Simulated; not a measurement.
Gas-phase electronic energies from the program, PBE0-D4/def2-TZVP geometries. CCSD(T)/CBS adds triple-zeta CCSD(T) − MP2 to the extrapolated MP2 energy (def2 sets, frozen cores). This one scheme is used for every species. DFT in def2-TZVPP. One conformer a species, not always the lowest. Close contacts that the SMILES don't draw, and that count in the energies: S···B 2.17 Å in `BC=S`.

Consider the formal exchange of groups at a B–N bond: `BNCC=C` + `C=S` → `BC=S` + `C=CCN`.

`BNCC=C`:

Cartesian coordinates in Å:
```
B -1.866 1.405 -0.549
N -0.969 0.703 0.236
C -0.300 -0.539 -0.101
C 1.187 -0.383 -0.139
C 2.029 -1.079 0.610
H -2.322 2.429 -0.130
H -2.161 0.965 -1.624
H -0.698 1.069 1.137
H -0.672 -0.847 -1.082
H -0.566 -1.326 0.613
H 1.564 0.368 -0.830
H 1.672 -1.828 1.311
H 3.101 -0.936 0.547
```

`C=S`:

Z-matrix (Å, degrees):
```
C
S 1 1.599
H 1 1.090 2 122.2
H 1 1.090 2 122.2 3 -180.0
```

`BC=S`:

```xyz
6

B     0.206   -0.016   -0.690
C     0.063    0.059    0.827
S    -1.528   -0.159    0.611
H     0.472   -1.066   -1.197
H     0.206    0.997   -1.325
H     0.581    0.185    1.773
```

`C=CCN`:

Cartesian coordinates in Å:
```
C -1.387 0.970 -0.774
C -0.201 0.743 -0.230
C 0.445 -0.598 -0.115
N 0.789 -0.891 1.273
H -1.796 1.971 -0.848
H -1.993 0.160 -1.167
H 0.375 1.582 0.158
H 1.317 -0.620 -0.791
H -0.250 -1.364 -0.470
H 1.285 -1.772 1.331
H 1.416 -0.181 1.634
```

```csv
species,BHLYP energy (Eh)
`BNCC=C`,-198.69269
`C=S`,-437.46018
`BC=S`,-462.88925
`C=CCN`,-173.20810
```

Task: Work out ΔE.

Result: ΔE = (-462.88925) + (-173.20810) − (-198.69269) − (-437.46018) = 0.05552 Eh = +145.8 kJ/mol. CCSD(T)/CBS gives +134.9 kJ/mol.

Largest T1 diagnostic among the species: 0.021, so the coupled-cluster value is less sure than usual.

From BLYP to BHLYP (50 % exact exchange), in def2-TZVPP and without D4, ΔE moves by +12.6 kJ/mol. At CCSD(T), def2-SVP lies +17.1 kJ/mol from the extrapolated value and def2-TZVPP +2.4 kJ/mol. In def2-TZVPP, CCSD(T) changes the Hartree–Fock value by −21.2 kJ/mol (the triples alone add −5.0 kJ/mol) and MP2 changes it by −24.7 kJ/mol.

Wall-clock times of runs on species here (4 to 13 atoms): PBE0-D4/def2-TZVPP single point (4 runs), 0.6 to 2.7 s each; CCSD(T)/def2-SVP single point (4 runs), 0.3 to 6 s each; PBE0-D4/def2-TZVP relaxation (4 runs), 3.9 to 20 s each; CCSD(T)/def2-TZVPP single point (4 runs), 1.8 s to 2.8 min each; PBE0-D4/def2-TZVP vibrational analysis (4 runs), 12 s to 2.8 min each. They ran on 2 to 4 threads of Arm Neoverse V1 or Intel Xeon 6975P-C (where recorded). Some hosts were shared with other jobs. The program was a development build.
